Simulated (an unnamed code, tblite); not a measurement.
Removing an electron: C₆H₉Br₃MnN₃⁻ (relaxed from a model of mer-[MnBr3(NCMe)3]-, whose bonding it doesn't keep). Total charge -1; sextet. Geometry: PBE-D4/def2-SVP. The unnamed code, gas phase; energy differences of separate SCF runs; the oxidised species was run as a quintet alone.

```xyz
22

Mn   -1.5573   -0.2037    0.3399
Br   -0.0311   -0.6018   -1.6031
Br   -1.4328    1.9067    1.5580
Br   -1.7616   -2.3115    1.6323
N     2.5709    4.6440   -1.7319
C     2.2181    3.6949   -1.1400
C     1.7836    2.5177   -0.4054
H     1.4819    1.7001   -1.0955
H     0.8953    2.7394    0.2256
H     2.5993    2.1465    0.2481
N    -3.5403   -0.3899   -0.8580
C    -3.3886   -1.4560   -1.3277
C    -3.0672   -2.7786   -1.8235
H    -2.8114   -3.3984   -0.9356
H    -2.1588   -2.6909   -2.4566
H    -3.9060   -3.2261   -2.3926
N     4.0190    0.3418    2.2342
C     2.9275   -0.0651    2.0958
C     1.5702   -0.5481    1.9039
H     1.3975   -0.8186    0.8392
H     0.8324    0.2400    2.1707
H     1.3593   -1.4423    2.5222
```

The xTB rows come from tblite. Single mean-field runs in def2-TZVP are fitted with def2-universal-jkfit. HOMO above LUMO, or a gap near zero within one spin, warns that the state may not be the lowest or that an electron is smeared out. In the sextet geometry the species has come apart into loosely held pieces. In the quintet geometry the species has come apart into loosely held pieces.

| level | −HOMO (eV) | vertical IE (eV) | −LUMO (eV) | HOMO–LUMO gap (eV) | remarks |
| --- | --- | --- | --- | --- | --- |
| GFN1-xTB | – | 7.78 | – | – | – |
| GFN2-xTB | – | 8.79 | – | – | – |
| LDA (SPW92)/def2-TZVP | 2.38 | 4.84 | 0.36 | 2.02 | gap within one spin near zero (quintet), spin-contaminated (⟨S²⟩ 6.25) (quintet) |
| PBE-D4/def2-TZVP | 2.20 | 4.65 | -0.04 | 2.24 | spin-contaminated (⟨S²⟩ 6.28) (quintet) |

Run but left out: r2SCAN-D4/def2-TZVP, PBE0-D4/def2-TZVP, CAM-B3LYP-D4/def2-TZVP, ωB97X-V/def2-TZVP (neutral quintet: ⟨S²⟩ 6.43 to 6.56, where a pure state has 6.00).  HOMO and LUMO are the levels of the spin that leaves or enters (xTB has no such levels and no spin-polarisation term). Other spin states of the ions may lie lower, which would lower the ionisation energy or raise the affinity. Raw xTB energy differences between charge states are shifted by several eV; the methods need an empirical correction for them.

Run times (inputs of 22 atoms), wall time, on AMD EPYC 7R13: PBE-D4/def2-TZVP single point in the unnamed code (2 runs), 7.5 to 19 s each on one NVIDIA H100 GPU, with 2 threads. Each time covers all that its run computed. The hosts and some GPUs were shared, so the times are rough. The unnamed code was a development build.
